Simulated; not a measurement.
Basis-set series for C₂H₆AlGaO (`C[C](=O)[AlH][GaH2]`). Total charge 0; spin multiplicity 1. The structure was optimised at the PBE0-D4/def2-TZVP level. It is one conformer, not always the lowest.

```
functional       basis  functions  energy (Eh)  HOMO (eV)  LUMO (eV)
   PBE0-D4    def2-SVP        122  -2321.31679      -6.37      -2.52
   PBE0-D4  def2-QZVPP        510  -2321.88108      -6.37      -2.55
   ωB97M-V    def2-SVP        122  -2321.66434      -8.30      -0.58
   ωB97M-V  def2-QZVPP        510  -2322.23240      -8.33      -0.72
```

Give the rows for def2-TZVPP. (An estimate is asked.)

The program gave:
| functional | basis | functions | energy (Eh) | HOMO (eV) | LUMO (eV) |
| --- | --- | --- | --- | --- | --- |
| PBE0-D4 | def2-TZVPP | 267 | -2321.82196 | -6.36 | -2.54 |
| ωB97M-V | def2-TZVPP | 267 | -2322.17489 | -8.33 | -0.66 |

Scalar relativity is left out up to krypton.

Wall-clock times of runs on this molecule (11 atoms): PBE0-D4/def2-SVP single point, 1.4 s; PBE0-D4/def2-TZVP vibrational analysis, 3.3 min. They ran on 4 threads of Arm Neoverse V2. The hosts were shared with other jobs. The program was a development build.
